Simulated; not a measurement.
Values are calculated unless marked as measured or tabulated.
Correlation energies from several functionals, in hartree. Species: Ag+ [Kr] 4d10; Sr2+ [Kr]; Tc2+ [Kr] 4d5; H 1s1; Po4+ [Hg]. Level of theory: non-relativistic Kohn-Sham, exchange-only B88, spin-polarised, spherical densities, point nucleus (a radial shooting solver on a logarithmic mesh with Libxc functionals). Every spin shell is full or empty, so the densities are truly spherical. Functionals are evaluated on that one density, not self-consistently.

functional      Ag+     Sr2+     Tc2+           H     Po4+
PW92        -4.4092  -3.3785  -3.8577   -0.021969  -8.5816
PZ          -4.4069  -3.3766  -3.8497   -0.022110  -8.5901
Wigner      -2.4682  -1.9262  -2.0893           0  -4.3597
Chachiyo    -4.3500  -3.3313  -3.8009   -0.021996  -8.4920
PBE         -2.4540  -1.8144  -2.1049  -0.0056752  -5.0407
PBEsol      -2.7769  -2.0710  -2.3921  -0.0076321  -5.6379
LYP         -2.3437  -1.7929  -2.0249           0  -4.4364
P86         -2.7759  -2.0639  -2.3837  -0.0023473  -5.6623
AM05        -4.1042  -3.1261  -3.5850   -0.019187  -8.0964
TPSS        -2.4558  -1.8178  -2.1050           0  -5.0391
revTPSS     -2.4852  -1.8432  -2.1309           0  -5.0779
SCAN        -2.4487  -1.8049  -2.0975           0  -5.0650
r2SCAN      -2.4619  -1.8205  -2.1125           0  -5.0810
B95         -2.9787  -2.1984  -2.5481           0  -6.3005
Tao-Mo      -2.3689  -1.7363  -2.0238           0  -4.9330

Cost: 5 timed runs behind this took 0.09 to 0.4 s of wall time each (median 0.28 s), on one thread (processor not recorded).
